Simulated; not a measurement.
C3H9La⁺, that is LaMe3 with one electron fewer. The state is a doublet with charge 1. Geometry PBE0-D4/def2-SVP, that of the neutral singlet; atoms count from 1.

Cartesian coordinates in Å:
```
La -0.013 0.099 1.023
C 1.472 1.751 -0.104
H 2.316 1.252 -0.618
H 1.915 2.495 0.589
H 0.920 2.325 -0.874
C -2.254 0.398 -0.022
H -3.079 0.505 0.712
H -2.510 -0.467 -0.664
H -2.284 1.297 -0.668
C 0.780 -2.136 0.260
H -0.025 -2.696 -0.254
H 1.144 -2.783 1.083
H 1.616 -2.040 -0.461
```

In the def2 sets La takes a core potential; there is no spin–orbit coupling.

**Question.** Estimate the Mulliken populations from the PBE0/def2-TZVP orbitals of the program.

**Answer.** 
| atom | charge (e) | spin (α − β) | d electrons |
| --- | --- | --- | --- |
| La1 | 1.45 | 0.00 | 1.32 |
| C2 | -0.71 | 0.35 | – |
| H3 | 0.19 | -0.01 | – |
| H4 | 0.19 | 0.00 | – |
| H5 | 0.19 | -0.01 | – |
| C6 | -0.71 | 0.34 | – |
| H7 | 0.19 | 0.00 | – |
| H8 | 0.19 | -0.01 | – |
| H9 | 0.19 | -0.01 | – |
| C10 | -0.71 | 0.34 | – |
| H11 | 0.19 | -0.01 | – |
| H12 | 0.19 | 0.00 | – |
| H13 | 0.19 | -0.01 | – |
Mulliken values and Mayer orders depend strongly on the basis.

**Question.** Where does the spin sit?

**Answer.** Summed by element: La 0.00, C 1.04, H -0.04, of 1 unpaired in all. Largest on single atoms: C2 0.35, C6 0.34, C10 0.34.

**Question.** And the Mayer bond orders between bonded heavy atoms (over 0.3)?

**Answer.** La1–C2 0.72 (2.49 Å); La1–C6 0.72 (2.49 Å); La1–C10 0.72 (2.49 Å).
